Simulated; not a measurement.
Values are calculated unless marked as measured or tabulated.
All-electron atom: Ra23+ in [Kr] 4d10 4f14 5s2 5p3 (the NIST ground configuration).

Code: a radial shooting solver on a logarithmic mesh with Libxc functionals. Model: scalar-relativistic Kohn-Sham, r2SCAN, spin-polarised, spherical densities, finite nucleus; open shells are filled with parallel spins first (spin-orbit coupling, left out, can overturn this in heavy ions); meta-GGA in the generalised Kohn-Sham scheme; Fermi nuclear charge, rms radius 5.7211 fm.

Energy parts (eV):
| part | energy |
|---|---|
| total | -673743.08 |
| kinetic | 778931.18 |
| electron-nucleus | -1657558.08 |
| Hartree | 216192.70 |
| exchange-correlation | -11308.87 |

Orbitals (lengths in bohr, moments of r in powers of bohr; r(max) is where P^2 peaks):
orbital  occ.  eigenvalue (eV)    r(max)      <r>       <r^4>      <r^2>
1s up       1        -104814.3  0.008783  0.01457   2.477e-07  0.0002964
1s down     1        -104813.0  0.008783  0.01457   2.477e-07  0.0002964
2s up       1        -19758.11   0.05163  0.06118  0.00003459   0.004450
2s down     1        -19757.81   0.05164  0.06118  0.00003459   0.004450
2p up       3        -16742.26   0.04363  0.05638  0.00003023   0.003895
2p down     3        -16741.46   0.04363  0.05638  0.00003024   0.003895
3s up       1        -5327.261    0.1457   0.1576    0.001220    0.02844
3s down     1        -5326.818    0.1457   0.1576    0.001220    0.02844
3p up       3        -4476.179    0.1473   0.1608    0.001412    0.03003
3p down     3        -4475.582    0.1473   0.1608    0.001412    0.03003
3d up       5        -3685.112    0.1204   0.1461    0.001087    0.02495
3d down     5        -3684.440    0.1204   0.1461    0.001086    0.02495
4s up       1        -1717.919    0.3250   0.3422     0.02489     0.1320
4s down     1        -1716.651    0.3252   0.3423     0.02485     0.1320
4p up       3        -1436.637    0.3448   0.3658     0.03351     0.1517
4p down     3        -1435.410    0.3449   0.3656     0.03332     0.1515
4d up       5        -1134.745    0.3481   0.3794     0.04188     0.1654
4d down     5        -1133.298    0.3482   0.3788     0.04139     0.1647
4f up       7        -809.4145    0.3050   0.3766     0.04787     0.1655
4f down     7        -807.7373    0.3050   0.3753     0.04681     0.1641
5s up       1        -742.5843    0.6656   0.6840      0.3675     0.5202
5s down     1        -732.3137    0.6629   0.6810      0.3630     0.5162
5p up       3        -645.8735    0.7227   0.7408      0.5101     0.6117
5p down     0        -635.3762    0.7214   0.7405      0.5120     0.6117

The highest occupied level is 5p up at -645.87 eV. For comparison, the ionisation energy in NIST's Atomic Spectra Database is 660 eV (theoretical). In exact Kohn-Sham theory the highest level is minus the ionisation energy, but local and semilocal functionals leave it too shallow, through self-interaction and a potential that decays too fast; potentials with the right tail come closer.

Timing: the calculation behind this took 0.29 s on one thread (processor not recorded).
